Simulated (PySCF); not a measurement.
A side-by-side comparison of computed properties.

First species: C₇H₈OSi₂.
Structure used (GFN2-xTB), in Å, numbered top down from 1:
```
atom  x, y, z in Å
C1    -4.485    0.954   -0.965
C2    -3.646    0.442   -0.274
Si3   -2.360   -0.325    0.814
C4    -0.698    0.546    0.703
C5     0.275   -0.218    0.167
C6     1.596    0.219   -0.011
C7     2.736    0.574   -0.174
C8     4.100    1.012   -0.368
Si9   -0.335   -1.951   -0.329
O10   -1.885   -1.762    0.153
H11   -5.220    1.395   -1.576
H12   -2.865   -0.627    2.151
H13   -0.500    1.559    1.029
H14    4.509    1.391    0.570
H15    4.719    0.185   -0.715
H16    4.130    1.812   -1.109
H17    0.252   -3.017    0.476
H18   -0.331   -2.182   -1.768
```

Second species: C5H13FSSi.
InChI=1S/C5H13FSSi/c1-5(2,7-3)8-4-6/h4,8H2,1-3H3

Levels: PBE0/pcSseg-1 for dipole moment, HOMO energy, LUMO energy and HOMO–LUMO gap; GFN2-xTB for rotational constant A and rotational constant C. Geometries: GFN2-xTB. Each structure is a single optimised conformer of the isolated species, non-relativistic unless stated; the electronic structure was computed with PySCF and density fitting.

The conformers computed, where there is a choice (atom-mapped SMILES and torsion angles):
- `[CH3:1][S:2][C:3]([CH3:4])([CH3:5])[SiH2:6][CH2:7][F:8]`: C1–S2–C3–C4 61°, S2–C3–Si6–C7 -159°, C3–Si6–C7–F8 -56°

(1) Which of the two has the higher rotational constant A, and by how much?

(2) Which has the higher HOMO energy?

(3) Which of the two has the higher dipole moment, and by how much?

(4) Which of the two has the higher LUMO energy, and by how much?

(5) Which has the higher HOMO–LUMO gap?

(6) Which of the two has the higher rotational constant C, and by how much?

Answers

(1) The second: 2.313 GHz against 2.003 GHz, a difference of 0.310 GHz.

(2) The second: -6.26 eV against -7.02 eV, a difference of 0.76 eV.

(3) The first: 2.26 D against 1.08 D, a difference of 1.18 D.

(4) The second: 0.49 eV against -1.38 eV, a difference of 1.87 eV.

(5) The second: 6.75 eV against 5.64 eV, a difference of 1.11 eV.

(6) The second: 0.762 GHz against 0.428 GHz, a difference of 0.334 GHz.

On the first: A dipole of 2.26 D is allowed in C1, and pure rotational transitions are dipole-allowed. The dipole equals about 7.5 × 10⁻³⁰ C·m (1 D = 3.33564 × 10⁻³⁰ C·m).

On the second: The dipole equals about 3.6 × 10⁻³⁰ C·m (1 D = 3.33564 × 10⁻³⁰ C·m).

Of two timed runs behind this (PBE0/pcSseg-1 NMR shielding; inputs of 18 to 21 atoms), the shorter took 45 s of wall time and the longer 77 s, on one thread of Arm Neoverse N1 or Arm Neoverse V2. The hosts were shared with other jobs.
